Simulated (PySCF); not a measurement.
These 2 structures share the formula C4H4F2O. Level of theory: PBE0-D3(BJ)/def2-SVP geometry optimisation, gas phase (PySCF). Energies are electronic, without zero-point or thermal terms, for one conformer each. No frequencies were run at this level. Point groups hold within 0.08 Å.

Question: Order them by energy at this level, lowest first, and give relative energies in kJ/mol.
A. `[CH2:1]=[CH:2][O:3][CH:4]=[C:5]([F:6])[F:7]` with C1–C2–O3–C4 -10°, C2–O3–C4–C5 131°
B. `[CH3:1][O:2][C:3]1=[C:4]([F:5])[C@@H:6]1[F:7]` with C1–O2–C3–C4 179°

Answer: A (0.0), B (119.5).

As drawn, the lower has two fluorines on one carbon, which the higher lacks; the higher has a three-membered ring, which the lower lacks.

```csv
SMILES,E (Eh),E rel (kJ/mol),dipole (D),point group,"A, B, C (MHz)"
C=COC=C(F)F,-428.89583,0.0,1.36,C1,"6267, 1447, 1298"
COC1=C(F)[C@@H]1F,-428.85029,119.5,2.84,C1,"3821, 1981, 1376"
```

How do the relative energies change in single points at wB97X-D/def2-SVPD (no added dispersion term) on the same geometries?

```tsv
SMILES	PBE0-D3(BJ)/def2-SVP (kJ/mol)	wB97X-D/def2-SVPD (kJ/mol)	shift
C=COC=C(F)F	0.0	0.0	0.0
COC1=C(F)[C@@H]1F	119.5	121.2	+1.7
```

Each column counts from its own lowest isomer. The order is unchanged; the largest shift is 1.7 kJ/mol.

Wall time of the runs with 11 atoms in the input: TDDFT wB97X-D/def2-SVPD (2 runs), 42 to 55 s each; PBE0-D3(BJ)/def2-SVP geometry optimisation (2 runs), 46 to 85 s each. They ran on one thread (processor not recorded). Each time covers all that its run computed.
